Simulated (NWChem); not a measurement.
System: AlNH5O2F; SMILES of its parts N.[OH][Al]([OH])[F]

Output (shortened):

```
             Northwest Computational Chemistry Package (NWChem) 7.3.0
             --------------------------------------------------------

 C1  symmetry detected

                             Geometry "geometry" -> ""
                             -------------------------

 Output coordinates in angstroms (scale by  1.889725989 to convert to a.u.)

  No.       Tag          Charge          X              Y              Z
 ---- ---------------- ---------- -------------- -------------- --------------
    1 Al                  13.0000     0.04217045     0.14277523    -0.20509165
    2 F                    9.0000     1.41949194     1.03472738     0.23497195
    3 O                    8.0000    -1.44183536     1.04490061    -0.28503729
    4 H                    1.0000    -1.40911389     2.00871519    -0.37853163
    5 O                    8.0000     0.27061264    -1.24222104    -1.23089028
    6 H                    1.0000     0.39234375    -1.13981241    -2.18608775
    7 N                    7.0000    -0.27513774    -0.98223810     1.44177742
    8 H                    1.0000    -1.21052148    -0.79502514     1.82759319
    9 H                    1.0000     0.42416317    -0.82070953     2.17851339
   10 H                    1.0000    -0.22476876    -1.96756240     1.14493531

 Effective nuclear repulsion energy (a.u.)     248.3396612692

                                 NWChem DFT Module
                                 -----------------

 Summary of "ao basis" -> "ao basis" (spherical)
 ------------------------------------------------------------------------------
       Tag                 Description            Shells   Functions and Types
 ---------------- ------------------------------  ------  ---------------------
 Al                         def2-svp                 8       18   4s3p1d
 F                          def2-svp                 6       14   3s2p1d
 O                          def2-svp                 6       14   3s2p1d
 H                          def2-svp                 3        5   2s1p
 N                          def2-svp                 6       14   3s2p1d

            General Information
            -------------------
          SCF calculation type: DFT
          Wavefunction type:  closed shell.
          No. of atoms     :    10
          No. of electrons :    50
           Alpha electrons :    25
            Beta electrons :    25
          Charge           :     0
          Spin multiplicity:     1
          Use of symmetry is: off; symmetry adaption is: off
          Maximum number of iterations: 150
          AO basis - number of functions:    99
                     number of shells:    47
          Convergence on energy requested:  1.00D-06
          Convergence on density requested:  1.00D-05
          Convergence on gradient requested:  5.00D-04

              XC Information
              --------------
                          N12 Method XC Functional
                           N12 Exchange Functional  1.000
                         N12 Correlation Potential  1.000

             Grid Information
             ----------------
          Grid used for XC integration:  medium
          Radial quadrature: Mura-Knowles
          Angular quadrature: Lebedev.
          Tag              B.-S. Rad. Rad. Pts. Rad. Cut. Ang. Pts.
          ---              ---------- --------- --------- ---------
          Al                  1.25       88           8.0       590
          F                   0.50       49          10.0       434
          O                   0.60       49          10.0       434
          H                   0.35       45          11.0       434
          N                   0.65       49          10.0       434
          Grid pruning is: on
          Number of quadrature shells:   509
          Spatial weights used:  Erf1

      Superposition of Atomic Density Guess
      -------------------------------------

 Sum of atomic energies:        -547.20681295

      Non-variational initial energy
      ------------------------------

 Total energy =    -548.391930
 1-e energy   =   -1251.386786
 2-e energy   =     454.655195
 HOMO         =      -0.465935
 LUMO         =      -0.013345

     ---------------------------------------------
      Total Density - Mulliken Population Analysis
     ---------------------------------------------

    Atom       Charge   Shell Charges
 -----------   ------   -------------------------------------------------------
    1 Al  13    11.56   2.00  1.99  0.54  0.02  5.93  0.53  0.25  0.30
    2 F    9     9.69   1.99  1.15  0.79  3.57  2.19  0.00
    3 O    8     8.91   1.99  1.11  0.65  3.14  2.02  0.00
    4 H    1     0.65   0.52  0.07  0.06
    5 O    8     8.91   1.99  1.11  0.65  3.14  2.02  0.00
    6 H    1     0.65   0.52  0.07  0.06
    7 N    7     7.44   1.99  1.00  0.41  2.45  1.58  0.01
    8 H    1     0.74   0.57  0.12  0.04
    9 H    1     0.73   0.57  0.12  0.04
   10 H    1     0.74   0.57  0.12  0.04

   convergence    iter        energy       DeltaE   RMS-Dens  Diis-err
 ---------------- ----- ----------------- --------- --------- ---------
 d= 0,ls=0.0,diis     1   -550.0827881204 -7.98D+02  1.93D-02  1.34D+00
 d= 0,ls=0.0,diis     2   -549.9255006563  1.57D-01  1.15D-02  3.02D+00
 d= 0,ls=0.0,diis     3   -550.2086732753 -2.83D-01  1.85D-03  1.03D-01
 d= 0,ls=0.0,diis     4   -550.2175177290 -8.84D-03  7.35D-04  9.70D-03
 d= 0,ls=0.0,diis     5   -550.2181895975 -6.72D-04  2.67D-04  2.35D-03
  Resetting Diis
 d= 0,ls=0.0,diis     6   -550.2183950286 -2.05D-04  5.03D-05  2.70D-05
 d= 0,ls=0.0,diis     7   -550.2183974662 -2.44D-06  3.16D-05  4.71D-06
 d= 0,ls=0.0,diis     8   -550.2183965635  9.03D-07  1.98D-05  1.31D-05
 d= 0,ls=0.0,diis     9   -550.2183979591 -1.40D-06  2.36D-06  1.07D-07
 d= 0,ls=0.0,diis    10   -550.2183979699 -1.07D-08  7.10D-07  1.48D-08

         Total DFT energy =     -550.218397969892
      One electron energy =    -1259.475068337179
           Coulomb energy =      516.189920742879
    Exchange-Corr. energy =      -55.272911644812
 Nuclear repulsion energy =      248.339661269221

 Numeric. integr. density =       49.999998237901

                       DFT Final Molecular Orbital Analysis
                       ------------------------------------

 Vector   23  Occ=2.000000D+00  E=-2.359651D-01
              MO Center= -8.6D-01,  4.6D-01, -4.8D-01, r^2= 2.8D+00
   Bfn.  Coefficient  Atom+Function         Bfn.  Coefficient  Atom+Function
  ----- ------------  ---------------      ----- ------------  ---------------
    36      0.499818   3 O  px               39      0.335913   3 O  px
    56     -0.271035   5 O  py               59     -0.186496   5 O  py
    22     -0.158619   2 F  px               55      0.123267   5 O  px
    25      0.097566   2 F  px               23      0.095994   2 F  py
    11      0.093660   1 Al px               35     -0.091079   3 O  s

 Vector   24  Occ=2.000000D+00  E=-2.242732D-01
              MO Center= -3.9D-01, -2.9D-01, -8.1D-01, r^2= 2.8D+00
   Bfn.  Coefficient  Atom+Function         Bfn.  Coefficient  Atom+Function
  ----- ------------  ---------------      ----- ------------  ---------------
    55      0.414998   5 O  px               38      0.384369   3 O  pz
    58      0.296096   5 O  px               41      0.273006   3 O  pz
    56      0.231011   5 O  py               59      0.159380   5 O  py
    11      0.098575   1 Al px               23     -0.092105   2 F  py
    13      0.088720   1 Al pz               86      0.062369   8 H  s

 Vector   25  Occ=2.000000D+00  E=-2.115823D-01
              MO Center= -5.2D-01, -4.0D-02, -7.0D-01, r^2= 3.0D+00
   Bfn.  Coefficient  Atom+Function         Bfn.  Coefficient  Atom+Function
  ----- ------------  ---------------      ----- ------------  ---------------
    38      0.439549   3 O  pz               55     -0.427182   5 O  px
    41      0.319404   3 O  pz               58     -0.310907   5 O  px
    56      0.086219   5 O  py               11     -0.081432   1 Al px
    37      0.080065   3 O  py               23      0.079072   2 F  py
    13      0.074992   1 Al pz               24      0.065041   2 F  pz

 Vector   26  Occ=0.000000D+00  E=-1.487627D-02
              MO Center= -2.5D-01, -7.7D-01,  1.2D+00, r^2= 5.8D+00
   Bfn.  Coefficient  Atom+Function         Bfn.  Coefficient  Atom+Function
  ----- ------------  ---------------      ----- ------------  ---------------
    73      1.213411   7 N  s                91     -0.653473   9 H  s
    86     -0.601370   8 H  s                 4     -0.529686   1 Al s
    96     -0.522482  10 H  s                72      0.259033   7 N  s
    54      0.228689   5 O  s                35      0.220960   3 O  s
    79      0.160781   7 N  pz               67     -0.145686   6 H  s

 Vector   27  Occ=0.000000D+00  E= 3.085957D-02
              MO Center= -6.6D-02,  2.8D-01, -5.1D-01, r^2= 6.9D+00
   Bfn.  Coefficient  Atom+Function         Bfn.  Coefficient  Atom+Function
  ----- ------------  ---------------      ----- ------------  ---------------
     4      0.810077   1 Al s                73      0.706582   7 N  s
    91     -0.534886   9 H  s                35     -0.390952   3 O  s
    86     -0.386104   8 H  s                54     -0.357140   5 O  s
    67      0.352191   6 H  s                48      0.328344   4 H  s
    13     -0.271922   1 Al pz               96     -0.258308  10 H  s

[...]
```

Level: N12/def2-SVP. Geometry: optimised at PBE-D3(BJ)/def2-SVP.

Q: Reconstruct the input file.

A: This is not unique; one that fits is the input that was run:
```
start job
memory heap 200 mb stack 900 mb global 1100 mb
geometry units angstroms noautoz
  Al     0.099841     0.018047    -0.247291
  F      1.741343     0.260751     0.117147
  O     -0.736301     1.397071    -0.896640
  H     -0.227488     2.117155    -1.298310
  O     -0.400142    -1.586718    -0.691599
  H     -0.249731    -1.925411    -1.586234
  N     -0.725969    -0.106814     1.591449
  H     -1.440543     0.623640     1.712553
  H     -0.034628    -0.020912     2.348127
  H     -1.176047    -1.031438     1.654825
end
basis spherical
  Al library def2-svp
  F library def2-svp
  O library def2-svp
  H library def2-svp
  N library def2-svp
end
dft
  xc n12
  iterations 150
  mulliken
end
task dft energy
```
